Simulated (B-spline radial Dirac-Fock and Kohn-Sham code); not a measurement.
# Binding energies of Np²⁷⁺

System: Np²⁷⁺, [Kr] 4d10 4f14 5s2 5p4; nuclear rms radius 5.7436 fm (A = 237).

Calculated with a radial finite-basis atomic code, using Dirac-Fock (average of configuration) total-energy differences with a finite nucleus, the Breit interaction including its frequency dependence, and self-energy and vacuum-polarisation corrections. Electron correlation is not included. Energies are counted from the vacuum level. Not every subshell is listed.

All terms are in eV, carry their sign (relaxation lowers the binding energy) and add up to the binding energy; ⟨r⟩ is the mean radius of the orbital in the initial state.

```
subshell  −ε (Koopmans)  relaxation    Gaunt  retardation  self-energy  vacuum polarisation  binding energy  ⟨r⟩ (bohr)
      1s       120271.2      -90.93  -552.04        53.44      -356.64                90.51        119415.5       0.013
      2s        23333.1      -49.20   -67.68         5.29       -58.73                14.39         23177.2       0.056
   2p1/2        22508.3      -54.96  -113.77        10.77        -5.43                 1.75         22346.7       0.045
   2p3/2        18463.0      -48.86   -71.82        17.16        -5.41                -0.43         18353.7       0.055
      3s         6521.1      -23.04   -13.77         1.11       -13.84                 3.38          6475.0       0.145
   3p1/2         6147.2      -24.56   -22.98         1.82        -1.64                 0.45          6100.3       0.136
   3p3/2         5200.8      -21.38   -14.12         3.55        -1.45                -0.13          5167.2       0.154
   3d3/2         4614.2      -24.85   -10.51         1.07         0.87                -0.15          4580.7       0.133
   3d5/2         4424.6      -23.79    -7.49         1.16         0.39                -0.14          4394.7       0.139
      4s         2222.6       -6.04    -3.51         0.31        -3.74                 0.92          2210.5       0.313
   4p1/2         2051.4       -6.19    -5.76         0.47        -0.38                 0.12          2039.7       0.311
   4d3/2         1524.3       -5.23    -2.08         0.21         0.26                -0.05          1517.4       0.340
   4d5/2         1476.9       -4.83    -1.34         0.24         0.14                -0.05          1471.0       0.351
   4f5/2         1120.3       -5.63    -0.34        -0.02         0.23                -0.04          1114.5       0.335
   4f7/2         1107.8       -5.41     0.00        -0.02         0.18                -0.04          1102.6       0.340
      5s          977.1       -0.67    -1.09         0.10        -1.11                 0.27           974.6       0.616
      5p          854.7       -0.55    -1.22         0.24        -0.09                 0.00           853.1       0.684
```

For the deepest level, K (1s), the Breit terms make up -0.418 % of the binding energy, QED -0.223 % and orbital relaxation -0.076 %.

Spin-orbit splittings: 2p 3993.0 eV, 3p 933.0 eV, 3d 186.0 eV, 4d 46.35 eV, 4f 11.97 eV.

Going to the tabulated ground configuration of the next ion removes an electron from O2,3 (5p), computed at 853.1 eV. NIST lists 850 ± 40 eV as the ionisation energy of this species (theoretical), -3.05 eV from the computed value, within the stated uncertainty.
